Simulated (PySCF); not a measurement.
Molfile (atoms numbered from 1):
```
C2H10OSi2
     RDKit          3D

 15 14  0  0  0  0  0  0  0  0999 V2000
   -2.4613    0.9852   -0.1099 C   0  0  0  0  0  0  0  0  0  0  0  0
   -1.6105   -0.2431    0.1063 C   0  0  0  0  0  0  0  0  0  0  0  0
   -0.2498    0.0994   -0.0295 O   0  0  0  0  0  0  0  0  0  0  0  0
    0.9969   -0.9932    0.1673 Si  0  0  0  0  0  4  0  0  0  0  0  0
    2.9713    0.2164   -0.1607 Si  0  0  0  0  0  4  0  0  0  0  0  0
   -3.5299    0.7418   -0.0101 H   0  0  0  0  0  0  0  0  0  0  0  0
   -2.2086    1.7615    0.6274 H   0  0  0  0  0  0  0  0  0  0  0  0
   -2.2890    1.3993   -1.1144 H   0  0  0  0  0  0  0  0  0  0  0  0
   -1.8002   -0.6659    1.1127 H   0  0  0  0  0  0  0  0  0  0  0  0
   -1.8822   -1.0294   -0.6252 H   0  0  0  0  0  0  0  0  0  0  0  0
    0.8760   -2.1198   -0.8170 H   0  0  0  0  0  0  0  0  0  0  0  0
    0.9545   -1.6021    1.5386 H   0  0  0  0  0  0  0  0  0  0  0  0
    3.0669    1.3278    0.8344 H   0  0  0  0  0  0  0  0  0  0  0  0
    4.1506   -0.6886    0.0133 H   0  0  0  0  0  0  0  0  0  0  0  0
    3.0060    0.7929   -1.5394 H   0  0  0  0  0  0  0  0  0  0  0  0
  1  2  1  0
  2  3  1  0
  3  4  1  0
  4  5  1  0
  1  6  1  0
  1  7  1  0
  1  8  1  0
  2  9  1  0
  2 10  1  0
  4 11  1  0
  4 12  1  0
  5 13  1  0
  5 14  1  0
  5 15  1  0
M  END
```

Geometry: PBE0-D3(BJ)/def2-SVP; GIAO shifts from PySCF 2.14, gas phase, non-relativistic, averaged over equivalent atoms.

At wB97X-D/pcSseg-1 (149 basis functions, 18 s wall time on 1 thread of an Arm Neoverse V1, shared host):
```csv
atoms,δ (ppm)
C2,65.1
C1,20.3
O3,19.2
Si4,-18.5
Si5,-105.9
H11/H12,5.05
H9/H10,3.54
H13/H14/H15,3.46
H6/H7/H8,1.27
```

References, each an isolated molecule treated in the same way: ¹³C (σref 184.54), ²⁹Si (σref 352.93), ¹H (σref 31.38) vs TMS; H2O for ¹⁷O (σref 333.19).

**Question.** Predict the values at B97-2/pcSseg-1 on the same geometry.

**Answer.** 
```csv
atoms,δ at B97-2/pcSseg-1,change
C2,65.6,+0.5
C1,20.5,+0.2
O3,23.3,+4.1
Si4,-19.4,-0.9
Si5,-103.6,+2.3
H11/H12,5.04,-0.01
H9/H10,3.60,+0.06
H13/H14/H15,3.42,-0.04
H6/H7/H8,1.27,+0.00
```

Scale: TMS for ¹³C (183.69 ppm), ²⁹Si (357.41 ppm), ¹H (31.38 ppm); ¹⁷O (331.62 ppm) vs H2O (reference shieldings calculated alike).

The largest change is at O3 (oxygen bonded to C, Si). Cost: 149 basis functions, 13 s wall time on 1 thread of an Arm Neoverse V1, shared host.

Experimental scales use liquid or dissolved standards, which lie at an offset from isolated H2O (liquid H2O: subtract about 36 ppm).
